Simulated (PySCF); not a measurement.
These compounds are isomers of formula C$_{5}$H$_{5}$FN$_{2}$.

A. `F/C=C\c1ccn[nH]1`
B. `C=Cc1cnc(F)[nH]1`
C. `Cc1nccnc1F`
D. `Nc1cncc(F)c1`
E. `n1nccc(CF)c1`
F. SMILES C=Cn1ccc(F)n1

Spectrum 1. 1H NMR (500 MHz, computed): δ 8.61 (d, 1H), 8.35 (m, 1H), 2.78 (s, 3H). 13C{1H} NMR (computed): δ 169.4 (C), 148.3 (C), 146.9 (CH), 146.1 (CH), 22.3 (CH3).

Spectrum 2. 1H NMR (500 MHz, computed): δ 9.66 (d, 1H), 9.34 (m, 1H), 7.64 (m, 1H), 5.91 (m, 2H). 13C{1H} NMR (computed): δ 155.9 (CH), 150.8 (CH), 142.4 (C), 124.4 (CH), 84.0 (CH2).

Spectrum 3. 1H NMR (500 MHz, computed): δ 7.12 (m, 1H), 6.79 (m, 1H), 6.37 (m, 1H), 5.99 (m, 1H), 5.15 (m, 1H). 13C{1H} NMR (computed): δ 174.8 (C), 137.1 (CH), 134.0 (CH), 108.1 (CH2), 98.6 (CH).

Spectrum 4. 1H NMR (500 MHz, computed): δ 8.12 (m, 1H), 8.04 (s, 1H), 6.62 (m, 1H), 3.53 (br s, 2H). 13C{1H} NMR (computed): δ 170.2 (C), 148.2 (C), 134.7 (CH), 132.0 (CH), 109.9 (CH).

Spectrum 5. 1H NMR (500 MHz, computed): δ 10.37 (br s, 1H), 7.64 (m, 1H), 6.99 (m, 1H), 6.33 (m, 1H), 5.98 (m, 1H). 13C{1H} NMR (computed): δ 157.8 (CH), 142.9 (CH), 139.2 (C), 112.0 (CH), 107.3 (CH).

Spectrum 6. 1H NMR (500 MHz, computed): δ 7.90 (br s, 1H), 6.88 (m, 1H), 6.70 (m, 1H), 5.26 (m, 1H), 5.21 (m, 1H). 13C{1H} NMR (computed): δ 157.7 (C), 132.4 (CH), 132.2 (CH), 131.1 (C), 110.9 (CH2).

PySCF 2.14 calculation with geometry from GFN2-xTB and σ from GIAO-PBE0/pcSseg-1; single conformer, no relativistic terms, in vacuum, one averaged value for each set of equivalent atoms.

Scale: 1H, 13C against TMS (reference shieldings calculated alike). Splittings of carbon signals by F and P are missing where no couplings were computed. Where no couplings were computed, multiplicities follow the n + 1 count of equivalent neighbours, and m marks all less simple cases (inequivalent or close neighbours, rings, F or P nearby). Shifts are as computed. Against solution values, carbons near 30 ppm lie about +3 ppm off and those near 130 ppm about +5 ppm. Of 1211 compounds with measured shifts, 218 miss one by over three times the rms of a fit or turn the order of signals round; such compounds aren't used in these exercises. OH and NH positions are gas-phase values without hydrogen bonding to other molecules.

Task: Which spectrum belongs to which compound?

Result: 1–C, 2–E, 3–F, 4–D, 5–A, 6–B.

- Spectrum 1 (C): 5 13C signals; δC 169.4 is an aromatic carbon bearing fluorine; δC 146.9 is an aromatic CH next to a ring nitrogen.
- Spectrum 2 (E): 5 13C signals; δC 155.9 is an aromatic CH next to a ring nitrogen; δC 150.8 is an aromatic CH next to a ring nitrogen.
- Spectrum 3 (F): 5 13C signals; δC 174.8 is an aromatic carbon bearing fluorine; δC 137.1 is an alkene CH.
- Spectrum 4 (D): 5 13C signals; δC 170.2 is an aromatic carbon bearing fluorine; δC 148.2 is an aromatic carbon bearing nitrogen.
- Spectrum 5 (A): 5 13C signals; δC 157.8 is an alkene CH; δC 142.9 is an aromatic CH next to a ring nitrogen.
- Spectrum 6 (B): 5 13C signals; δC 157.7 is an aromatic carbon bearing fluorine; δC 132.4 is an alkene CH.

Run times: 6 timed runs behind this (PBE0/pcSseg-1 NMR shielding; inputs of 13 atoms) took 18 to 50 s of wall time each (median 32 s), on one thread of Arm Neoverse N1 or Intel Xeon 6975P-C (where recorded). Some hosts were shared, so the times are rough.
